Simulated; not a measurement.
The gradient vanishes at this geometry of H4O3Si2, reached from a start meant as H4O3Si2 (point group C1).

```xyz
9

O      1.8657    -0.2719     0.3556
Si     1.5948    -0.1734    -1.3176
O     -0.9919    -0.5778     1.1579
Si    -1.2715     0.3121    -0.2052
O     -0.0298     0.1277    -1.3153
H      2.7912    -0.4462     0.5990
H     -0.0639    -0.5387     1.4541
H     -2.5290    -0.2085    -0.8039
H     -1.3658     1.7767     0.0754
```
Charge 0, spin multiplicity 1.

Problem. Minimum or saddle, according to PBE/def2-TZVP, restricted as run?

Solution. Minimum. Harmonic wavenumbers (cm⁻¹): 59, 113, 122, 265, 362, 443, 460, 588, 658, 709, 754, 818 (the lowest ones). Another start of this set ends 26.3 kcal/mol lower at this level (the intended structure, SMILES O[SiH]1O[SiH2]O1; Cs).
